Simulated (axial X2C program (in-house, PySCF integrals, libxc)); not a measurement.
Results of a calculation; reference values are marked as such.
# NCmN²⁺: input and output of an open-shell CI run

Program: an in-house all-electron X2C program for linear molecules (integrals from PySCF).

Input and command:
```json
{"zs": [7, 96, 7], "q": 2, "bas": ["dyall-v2z", "dyall-v2z", "dyall-v2z"], "r0": 1.72, "metal": 1, "shells": [[3, [2, 3], 2], [3, [1], 0]], "fix": 0, "emax": 3.5, "nroots": 6}
```
```bash
python soci.py task.json out
```

Keys: zs atomic numbers; q charge; bas basis sets; r0 starting distance in Å; metal index of the metal atom; shells open shells as [l, |m| values, electrons]; fix electron count of the first shell held; emax energy window in eV; nroots roots for each Ω.

Output at N–Cm–N held linear, both bonds 1.607 Å:

```
average of configuration f(δφ)2 f(π)0
basis functions 237  fitting functions 1279
iter      average energy  largest gradient
   1     -31382.085905524   3.98e+01
   2     -31383.818554368   5.10e-01
   3     -31383.823044712   3.88e-01
   4     -31383.824286942   8.62e-02
   5     -31383.824422565   2.97e-02
   6     -31383.824499423   1.87e-02
   7     -31383.824601953   4.54e-02
   8     -31383.824660432   3.37e-02
   9     -31383.824697602   8.81e-03
  10     -31383.824713342   6.20e-03
  11     -31383.824719546   6.65e-03
  12     -31383.824721482   2.49e-03
  13     -31383.824722148   7.68e-04
  14     -31383.824722374   1.25e-03
  15     -31383.824722430   5.53e-04
  16     -31383.824722437   6.67e-05
  17     -31383.824722440   1.75e-04
  18     -31383.824722441   5.70e-05
  19     -31383.824722442   1.29e-05
converged
CI levels
2*Omega        energy/Eh    cm-1   g(par)  dipole/D  leading shell counts
    0    -31383.91020702        0   0.000   15.438  {'2 0': 1.0}
    8    -31383.90993034       61   6.268   15.438  {'2 0': 1.0}
    2    -31383.88111030     6386   2.833   15.438  {'2 0': 0.999}
   10    -31383.87805786     7056  10.084   15.438  {'2 0': 1.0}
   12    -31383.86049757    10910  13.442   15.438  {'2 0': 1.0}
    2    -31383.85582666    11935   2.863   15.438  {'2 0': 0.999}
    0    -31383.85307785    12538   0.000   15.438  {'2 0': 0.998}
    0    -31383.84705517    13860   0.000   15.438  {'2 0': 0.999}
    4    -31383.82555042    18580   5.782   15.438  {'2 0': 0.996}
    0    -31383.80428550    23247   0.000   15.438  {'2 0': 1.0}
   12    -31383.80349468    23421  12.563   15.438  {'2 0': 1.0}
    2    -31383.79753269    24729   2.539   15.438  {'2 0': 0.998}
```

Dipoles in the output refer to the first atom as origin, so for this ion they depend on that choice.

There is no dynamic correlation: spin–orbit spacings and, for f shells, spacings inside one term are the most reliable numbers, splittings between terms come out too wide, and energies between configurations are not reliable, so the lowest level need not be the ground state of the molecule. At most 6 roots were kept for each Ω > 0 (twice that for Ω = 0) within 3.5 eV of the lowest, so higher up levels can be missing between those listed; levels with Ω > 0 are doubly degenerate and listed once, Ω = 0 levels singly. Some active spinors are only partly of the character that their shell is named for, so the shell names and counts are nominal. States that fill the shells left empty in the average are placed too high. Along the bond the averaged SCF switches between close solutions, so this one may not be the lowest. The molecule was held linear; bending was not examined.

The calculation behind this (3 atoms in its input) took 1.8 s of wall time on one thread of AMD EPYC 9R45 (Zen 5). The host was shared, so the time is rough.
